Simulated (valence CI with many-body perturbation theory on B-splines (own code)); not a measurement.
E1 line list for Fr22+

Method: relativistic CI+MBPT: five valence electrons over a frozen Dirac-Fock core [Kr] 4d10 4f14, a basis of 11 s, 11 p, 10 d, 8 f, 5 g, 2 h functions for each j, with the one-electron correlation potential Σ1 (screened to all orders), the two-electron term Σ2, the three-electron term Σ3, Breit, model QED; selected single and double excitations, second order for the rest, scaled by the run's own slope (own B-spline code, finite nucleus).

No measured levels were compared; by estimate levels hold to about 250 cm⁻¹ or 0.2 % of their energy and the worst to 1 %, as in measured heavy ions of charge 2 to 7; those with d or f electrons hold less well. The list stops below the first excitations out of the core.

Lines 1 to 9 of 9 in falling wavelength, among levels below 803640 cm⁻¹, chosen from the strongest by gf and those to the six lowest levels. Wavelengths and rates use the calculated energies, so an error of 2000 cm⁻¹ moves a line at 3562 Å by 7.1 % and its rate by three times that or more. Electric multipoles are in the length gauge with retardation, E1 and E2 with the static RPA response of the core. Weak lines are less certain than strong ones. Lines between different terms over intervals too small for the method are left out, as are lines whose strength nearly cancels. The highest levels of a list are the least certain.

Levels are named by their leading jj configuration (3d3/2^4 stands for four electrons in 3d with j = 3/2), which in mixed levels can hold well under half, so a name can repeat and another be missing.

```
λ vac (Å)                       Upper                       Lower   A (s⁻¹)  S (a.u.) with core polarisation  S without
     3562  (5s 5p1/2^2 5p3/2^2) J=5/2        (5s^2 5p3/2^3) J=3/2  2.73e+03                         3.65e-04   4.42e-04
     3015        (5s^2 5p3/2^3) J=3/2  (5s^2 5p1/2^2 5d3/2) J=3/2  1.92e+03                         1.04e-04   1.26e-04
    321.4  (5s^2 5p1/2^2 5d3/2) J=3/2  (5s^2 5p1/2 5p3/2^2) J=1/2  2.44e+06                         1.60e-04   1.76e-04
    293.1  (5s^2 5p1/2^2 5d3/2) J=3/2  (5s^2 5p1/2 5p3/2^2) J=5/2  1.67e+08                         8.30e-03   1.02e-02
    274.1  (5s^2 5p1/2^2 5d3/2) J=3/2  (5s^2 5p1/2 5p3/2^2) J=3/2  1.91e+07                         7.78e-04   9.79e-04
    248.5  (5s 5p1/2^2 5p3/2^2) J=5/2  (5s^2 5p1/2 5p3/2^2) J=5/2  1.94e+09                         8.83e-02   1.08e-01
    234.7  (5s 5p1/2^2 5p3/2^2) J=5/2  (5s^2 5p1/2 5p3/2^2) J=3/2  2.88e+09                         1.10e-01   1.36e-01
    142.0  (5s^2 5p1/2^2 5d3/2) J=3/2  (5s^2 5p1/2^2 5p3/2) J=3/2  6.27e+09                         3.54e-02   4.03e-02
    130.6  (5s 5p1/2^2 5p3/2^2) J=5/2  (5s^2 5p1/2^2 5p3/2) J=3/2  9.35e+09                         6.17e-02   6.81e-02
```

The run behind this took 2.2 min (wall time) on one thread of Arm Neoverse V1. The host was shared with other jobs.
